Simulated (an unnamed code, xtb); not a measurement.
Breaking the Ge1–H4 bond in CH6GeO (SMILES C[O][GeH3]) (multiplicity 1 held, fragments rigid). Energies count from the point at 1.532 Å.
Geometry at that point (charge 0, multiplicity 1):
```xyz
9

Ge     0.7062    -0.1175     0.1180
O     -0.9059    -0.1263    -0.6599
C     -1.9800     0.5128     0.0058
H      1.6113    -0.8802    -0.8543
H      1.1614     1.3442     0.3114
H      0.6049    -0.8178     1.4893
H     -1.7930     1.5836     0.1537
H     -2.8707     0.4037    -0.6151
H     -2.1851     0.0600     0.9838
```

Restricted levels (R-, RO-) in cc, def2 and unpolarised 6-31G sets keep to the state of the molecule at rest. U- levels take the lowest unrestricted solution at each point, which mixes spins at long bonds. Active spaces are followed from a long bond inwards. Curves can end on different states.

Cores are frozen in the correlated methods. Filled d and f shells under p-block atoms count as core.

Run with the unnamed code with Gaussian orbitals; xtb for the GFN methods. Each number belongs to the level named beside it. The GFN methods have no spin term and hold the electronic entropy of 300 K.

| level | energy at R = 4.902 Å (kcal/mol) |
|---|---|
| GFN2-xTB | 95.42 |
| U-HF/cc-pVDZ | 71.04 |
| R-MP2/cc-pVDZ | 115.99 |
| R-SCS-MP2/cc-pVDZ | 106.27 |
| R-CCSD/cc-pVDZ | 96.74 |
| R-CCSD(T)/cc-pVDZ | 79.54 |
| CASSCF(2,2)/cc-pVDZ | 80.55 |
| SC-NEVPT2 on CASSCF(2,2)/cc-pVDZ | ___ |
| FIC-MRCISD+Q on CASSCF(2,2)/cc-pVDZ | ___ |

On the last points of a bond-breaking curve restricted coupled cluster ends too high or turns over, so the R-CCSD and R-CCSD(T) values here show a failure of the method and not the bond's true energy.

Task: Complete the blanks.

Result: 
- SC-NEVPT2 on CASSCF(2,2)/cc-pVDZ, energy at R = 4.902 Å (kcal/mol): 84.45
- FIC-MRCISD+Q on CASSCF(2,2)/cc-pVDZ, energy at R = 4.902 Å (kcal/mol): 87.65

Doubts at one or more of the structures used: a spin-contaminated determinant (U-HF/cc-pVDZ); a restricted determinant that unrestricted orbitals would lower (R-MP2/cc-pVDZ, R-SCS-MP2/cc-pVDZ, R-CCSD/cc-pVDZ, R-CCSD(T)/cc-pVDZ); other coupled-cluster roots lie near (R-CCSD/cc-pVDZ, R-CCSD(T)/cc-pVDZ); T1 above 0.05 (R-CCSD/cc-pVDZ, R-CCSD(T)/cc-pVDZ).
